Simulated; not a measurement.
Mt, 109 electrons, occupied as [Rn] 5f14 6d7 7s2 (a chosen configuration; the ground configuration is not known). All-electron calculation, Dirac Kohn-Sham, PBE, spin-unpolarised, spherical densities, finite nucleus; open shells fill j = l - 1/2 first; Fermi nuclear charge, rms radius 6.02 fm (estimated from 0.836 A^(1/3) + 0.57 fm). Program: a radial shooting solver on a logarithmic mesh with Libxc functionals.

Radial electron density D(r) = 4 pi r^2 rho(r):

```
   r/bohr * D(r) (the largest magnitude, 219, reaches the edge; | marks zero)
0.0006412 |         *
 0.000883 |             *
 0.001226 |                  *
 0.001688 |                         *
 0.002343 |                                *
 0.003227 |                                        *
  0.00448 |                                             *
 0.006169 |                                               *
 0.008564 |                                             *
  0.01179 |                                         *
  0.01637 |                                         *
  0.02255 |                                                *
   0.0313 |                                                      *
  0.04345 |                                                 *
  0.05983 |                                             *
  0.08306 |                                                     *
   0.1144 |                                                 *
   0.1588 |                                     *
   0.2187 |                                          *
   0.3035 |                            *
    0.418 |                *
   0.5803 |                *
   0.7991 |         *
    1.109 |    *
    1.528 |  *
    2.121 |*
    2.944 *
    4.054 *
    5.628 *
    7.751 *
```

D(r) has 5 maxima, at r = 0.00602, 0.0323, 0.0929, 0.220, 0.507 bohr, and minima at 0.0141, 0.0566, 0.160, 0.439 bohr, inside which lie 2.22, 10.59, 30.27, 63.66 electrons.

Timing: the run behind this took 0.21 s of wall time on one thread (processor not recorded).
